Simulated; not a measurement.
Steps of a relaxation of C₃H₉BO, SMILES `BCCOC` with RKS PBE0-D4/def2-TZVP.

```sh
$ dft run in.yaml --threads 4 --pin off --events-out ev --progress --plain --max-ram 10444MiB
```

```yaml
crystal:
  periodic: [false, false, false]
  atoms:
    - {symbol: B, position_ang: [-1.079749, 2.029071, 1.112086]}
    - {symbol: C, position_ang: [-1.067415, 0.761152, 0.207377]}
    - {symbol: C, position_ang: [0.235951, -0.007260, 0.066866]}
    - {symbol: O, position_ang: [0.033370, -1.120794, -0.779351]}
    - {symbol: C, position_ang: [1.195889, -1.887610, -0.963222]}
    - {symbol: H, position_ang: [-0.087273, 2.407284, 1.713830]}
    - {symbol: H, position_ang: [-2.109035, 2.669152, 1.233179]}
    - {symbol: H, position_ang: [-1.874914, 0.081230, 0.577064]}
    - {symbol: H, position_ang: [-1.453369, 1.052930, -0.800286]}
    - {symbol: H, position_ang: [1.037633, 0.659029, -0.345760]}
    - {symbol: H, position_ang: [0.602025, -0.339525, 1.073069]}
    - {symbol: H, position_ang: [2.023377, -1.297392, -1.431056]}
    - {symbol: H, position_ang: [1.585645, -2.303934, -0.000593]}
    - {symbol: H, position_ang: [0.944865, -2.732532, -1.634404]}
basis:
  gaussian: {orbitals: def2-TZVP}
hamiltonian: {xc: pbe0, dispersion: d4}
relax: {f_tol: 0.005, max_steps: 150}
```

Positions (Å) and forces (eV/Å) along the path, 6 of 6 steps:

```xyz
14
step=1 energy=-5975.1922 eV
B    -1.080    2.029    1.112    0.049    0.159    0.130
C    -1.067    0.761    0.207   -0.356   -0.179   -0.232
C     0.236   -0.007    0.067    0.308    0.163    0.208
O     0.033   -1.121   -0.779    0.317    0.112    0.176
C     1.196   -1.888   -0.963    0.396   -0.220   -0.034
H    -0.087    2.407    1.714   -0.385   -0.139   -0.227
H    -2.109    2.669    1.233    0.396   -0.250   -0.050
H    -1.875    0.081    0.577    0.399    0.291   -0.136
H    -1.453    1.053   -0.800    0.223   -0.120    0.451
H     1.038    0.659   -0.346   -0.435   -0.374    0.142
H     0.602   -0.340    1.073   -0.228    0.104   -0.536
H     2.023   -1.297   -1.431   -0.491   -0.249    0.234
H     1.586   -2.304   -0.001   -0.275    0.246   -0.469
H     0.945   -2.733   -1.634    0.083    0.454    0.344
14
step=2 energy=-5975.2442 eV
B    -1.067    2.016    1.106   -0.007    0.061    0.042
C    -1.066    0.754    0.203   -0.095   -0.060   -0.070
C     0.232   -0.007    0.066    0.071    0.043    0.053
O     0.031   -1.116   -0.777    0.081    0.040    0.053
C     1.194   -1.875   -0.955    0.143   -0.083   -0.015
H    -0.086    2.387    1.700   -0.105   -0.049   -0.071
H    -2.081    2.651    1.228    0.110   -0.061   -0.008
H    -1.862    0.080    0.574    0.130    0.099   -0.044
H    -1.442    1.046   -0.795    0.070   -0.036    0.149
H     1.022    0.648   -0.350   -0.136   -0.113    0.054
H     0.590   -0.343    1.059   -0.068    0.043   -0.167
H     2.004   -1.281   -1.416   -0.147   -0.083    0.075
H     1.570   -2.279    0.003   -0.078    0.075   -0.149
H     0.948   -2.710   -1.618    0.034    0.125    0.098
14
step=3 energy=-5975.2490 eV
B    -1.064    2.012    1.105    0.005    0.003   -0.001
C    -1.067    0.753    0.202   -0.003   -0.016   -0.010
C     0.227   -0.009    0.064    0.008    0.004    0.005
O     0.031   -1.117   -0.777   -0.024    0.009   -0.001
C     1.196   -1.871   -0.952    0.014   -0.003    0.002
H    -0.084    2.377    1.693    0.007   -0.001    0.003
H    -2.070    2.649    1.230    0.001   -0.001    0.001
H    -1.858    0.083    0.574   -0.010   -0.004    0.004
H    -1.440    1.046   -0.790   -0.006    0.005   -0.008
H     1.013    0.643   -0.351    0.006    0.006   -0.005
H     0.582   -0.344    1.051    0.001   -0.004    0.009
H     1.999   -1.276   -1.409    0.003    0.006   -0.004
H     1.567   -2.270    0.003    0.000   -0.002    0.008
H     0.955   -2.705   -1.612   -0.002   -0.003   -0.003
14
step=4 energy=-5975.2491 eV
B    -1.062    2.011    1.104   -0.005    0.000    0.006
C    -1.069    0.752    0.201    0.000   -0.002   -0.003
C     0.226   -0.009    0.063   -0.004   -0.002   -0.003
O     0.030   -1.117   -0.778   -0.005    0.001   -0.001
C     1.196   -1.870   -0.951    0.008   -0.005   -0.001
H    -0.080    2.373    1.691    0.004   -0.001   -0.002
H    -2.067    2.649    1.231    0.001    0.005    0.001
H    -1.860    0.083    0.574    0.000    0.001    0.001
H    -1.442    1.046   -0.792    0.000    0.000   -0.001
H     1.012    0.643   -0.351    0.001    0.002    0.000
H     0.581   -0.344    1.051    0.000    0.000    0.002
H     1.999   -1.274   -1.408    0.001    0.002    0.000
H     1.566   -2.269    0.004    0.000    0.000    0.002
H     0.957   -2.704   -1.612    0.000   -0.002   -0.001
14
step=5 energy=-5975.2491 eV
B    -1.060    2.010    1.104   -0.001    0.014    0.010
C    -1.071    0.752    0.200    0.005   -0.016   -0.011
C     0.224   -0.009    0.062   -0.003    0.002    0.001
O     0.030   -1.118   -0.779   -0.003    0.004    0.002
C     1.197   -1.870   -0.950    0.004   -0.001    0.000
H    -0.076    2.368    1.689    0.001    0.000    0.000
H    -2.063    2.652    1.233    0.001   -0.001    0.000
H    -1.863    0.083    0.574   -0.001    0.001   -0.002
H    -1.445    1.046   -0.792   -0.002   -0.001    0.002
H     1.009    0.644   -0.351    0.000    0.000   -0.001
H     0.578   -0.343    1.050    0.000   -0.002    0.000
H     2.000   -1.272   -1.406   -0.001    0.000    0.001
H     1.567   -2.267    0.006    0.000    0.001   -0.001
H     0.961   -2.704   -1.611    0.001    0.000    0.000
14
step=6 energy=-5975.2492 eV
B    -1.060    2.010    1.104    0.000    0.002    0.002
C    -1.072    0.751    0.200   -0.001    0.000    0.000
C     0.223   -0.009    0.062    0.001    0.001    0.000
O     0.030   -1.118   -0.779    0.000   -0.001   -0.001
C     1.198   -1.869   -0.950    0.000    0.000    0.000
H    -0.075    2.368    1.688   -0.002    0.000   -0.001
H    -2.063    2.652    1.234    0.001    0.000    0.000
H    -1.863    0.083    0.573   -0.001   -0.001    0.001
H    -1.445    1.046   -0.792    0.000    0.000   -0.001
H     1.008    0.643   -0.352    0.000   -0.001    0.000
H     0.578   -0.344    1.050    0.000    0.000    0.000
H     2.000   -1.271   -1.406    0.000    0.000    0.000
H     1.567   -2.266    0.006    0.000    0.000    0.000
H     0.962   -2.704   -1.611    0.000    0.000    0.000
```

It took 18 s on 4 threads of an Intel Xeon on a shared host, with 0.53 GiB of host memory at the peak.
